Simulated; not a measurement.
Coulomb parameter of the 6d shell of the bohrium ion Bh3+ in the model configuration [Rn] 5f14 6d2 7p2, as a second difference U = [E(n + 1) + E(n - 1) - 2 E(n)] / (1)^2 with all orbitals relaxed. "Bare": the charge of the atom changes with n. "Screened": the 7p shell takes up the change at fixed total charge, which measures U(6d,6d) + U(7p,7p) - 2 U(6d,7p). Method: Dirac Kohn-Sham, PBE, spin-unpolarised, spherical densities, point nucleus; open shells are shared between the two j in proportion to 2j + 1; computed with a radial shooting solver on a logarithmic mesh with Libxc functionals.

| case | configuration | E - E(n) (eV) |
|---|---|---|
| start | [Rn] 5f14 6d2 7p2 | 0.000 |
| bare +1 | [Rn] 5f14 6d3 7p2 | -30.950 |
| bare -1 | [Rn] 5f14 6d1 7p2 | 42.084 |
| screened +1 | [Rn] 5f14 6d3 7p1 | -11.474 |
| screened -1 | [Rn] 5f14 6d1 7p3 | 12.760 |

U(bare) = 11.133 eV, U(screened by 7p) = 1.286 eV.

Timing: 5 timed runs behind this needed 0.26 to 0.28 s of wall time each (median 0.27 s), on one thread (processor not recorded).
